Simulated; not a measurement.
Consider the redistribution: `C[SiH2][SiH](C)F` + `O[SiH2][SiH](O)Cl` → `C[SiH](F)[SiH2]O` + `C[SiH2][SiH](O)Cl`.

Gas-phase electronic energies from the program, PBE0-D4/def2-TZVP geometries. CCSD(T)/CBS adds triple-zeta CCSD(T) − MP2 to the extrapolated MP2 energy (def2 sets, frozen cores). Functionals use def2-TZVPP. B3LYP here is the variant with VWN-RPA as its local correlation; programs differ in this. Each species was taken in one conformer, which may not be the lowest.

```csv
level,ΔE (kJ/mol)
PBE-D4,-1.0
r2SCAN-D4,-0.7
B3LYP-D4,-1.5
HF/def2-TZVPP,-2.0
SCS-MP2/def2-TZVPP,-1.7
HF/def2-QZVPP,-2.1
MP2/CBS(def2),-1.6
CCSD/CBS(def2),-1.5
```

**Question.** What does CCSD(T)/CBS give? (Best estimate.)

**Answer.** The program gave: -1.3 kJ/mol. The listed levels differ from it by 0.3, 0.6, -0.2, -0.7, -0.4, -0.8, -0.3, -0.2 kJ/mol.

Largest T1 diagnostic among the species: 0.012.

CCSD(T)/CBS has its own doubt, a few kJ/mol and more with outer-core shells, so smaller differences from it don't rank the levels.

Wall times of runs on species here (10 to 14 atoms): PBE-D4/def2-TZVPP single point (4 runs), 1.6 to 7 s each; CCSD(T)/def2-TZVPP single point (4 runs), 2.8 to 7.3 min each. They ran on 4 threads of AMD EPYC 9R45 or Arm Neoverse V2 (where recorded). Some hosts were shared with other jobs. The program was a development build.
